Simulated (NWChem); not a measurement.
```
               SMILES     formula       geometry optimised at
-  ------------------  ----------  --------------------------
A                 CCF       C2H5F  B3LYP/6-31G* (spherical d)
B           C#CC(=C)F       C4H3F         PBE-D3(BJ)/def2-SVP
C  O=C1C[Si@@H](Cl)O1  C2H3ClO2Si         PBE-D3(BJ)/def2-SVP
D               [CuH]         CuH  B3LYP/6-31G* (spherical d)
```

**Question.** Rank by dipole moment, lowest first, as NWChem gives it at revPBE/6-31G*. Flexible species stand in one conformer each, which need not be the lowest.

**Answer.** B (1.26 D), A (1.57 D), D (2.19 D), C (3.35 D)
